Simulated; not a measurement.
All-electron atom: Cl in [Ne] 3s2 3p5 (the NIST ground configuration). Method: Dirac Kohn-Sham, BLYP, spin-unpolarised, spherical densities, finite nucleus; open shells fill j = l - 1/2 first; Fermi nuclear charge, rms radius 3.3654 fm; computed with a radial shooting solver on a logarithmic mesh with Libxc functionals.

Spin-orbit splittings of the eigenvalues, e(l+1/2) - e(l-1/2), with zeta = 2 splitting/(2l+1) and mean radii in bohr:

\begin{tabular}{lrrrrr}
shell & occ. & splitting (eV) & zeta (eV) & <r> j=l-1/2 & <r> j=l+1/2 \\ \hline
2p & 6 & 1.701 & 1.134 & 0.4054 & 0.4078 \\
3p & 5 & 0.1256 & 0.08375 & 1.843 & 1.853 \\
\end{tabular}

Timing: the calculation behind this needed 0.07 s of wall time on one thread (processor not recorded).
